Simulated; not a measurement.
Results of a calculation; reference values are marked as such.
Problem. The mean radii <r> (bohr) of the occupied orbitals of an atom or ion are listed with their occupations. Code: a radial shooting solver on a logarithmic mesh with Libxc functionals. Model: Dirac Kohn-Sham, PBE, spin-unpolarised, spherical densities, finite nucleus; Fermi nuclear charge, rms radius of each element as measured or else 0.836 A^(1/3) + 0.57 fm.

| orbital | occ. | <r> |
|---|---|---|
| 1s1/2 | 2 | 0.01366 |
| 2s1/2 | 2 | 0.05656 |
| 2p1/2 | 2 | 0.04577 |
| 2p3/2 | 4 | 0.05599 |
| 3s1/2 | 2 | 0.1472 |
| 3p1/2 | 2 | 0.1382 |
| 3p3/2 | 4 | 0.1566 |
| 3d3/2 | 4 | 0.1351 |
| 3d5/2 | 6 | 0.1405 |
| 4s1/2 | 2 | 0.3201 |
| 4p1/2 | 2 | 0.3183 |
| 4p3/2 | 4 | 0.3548 |
| 4d3/2 | 4 | 0.3516 |
| 4d5/2 | 6 | 0.3625 |
| 4f5/2 | 6 | 0.3519 |
| 4f7/2 | 8 | 0.3573 |
| 5s1/2 | 2 | 0.6672 |
| 5p1/2 | 2 | 0.6935 |
| 5p3/2 | 4 | 0.7712 |
| 5d3/2 | 4 | 0.8606 |
| 5d5/2 | 6 | 0.8873 |
| 6s1/2 | 2 | 1.422 |
| 6p1/2 | 2 | 1.553 |
| 6p3/2 | 4 | 1.728 |
| 5f5/2 | 0.428571 | 1.253 |
| 5f7/2 | 0.571429 | 1.274 |

Name the element and its charge. Open shells, if any, are shared by 2j + 1.

Solution. Z = 92, uranium, charge +5: U5+ in [Rn] 5f1. The 1s radius gives Z: for a bare nucleus <r> = (2 gamma + 1)/(2Z) with gamma = sqrt(1 - (Z/c)^2), 0.01349 bohr for Z = 92, and screening makes it slightly larger (0.01366 here). The occupations add up to 87, and the charge is Z minus that.

Run time: the calculation behind this took 0.24 s of wall time on one thread (processor not recorded).
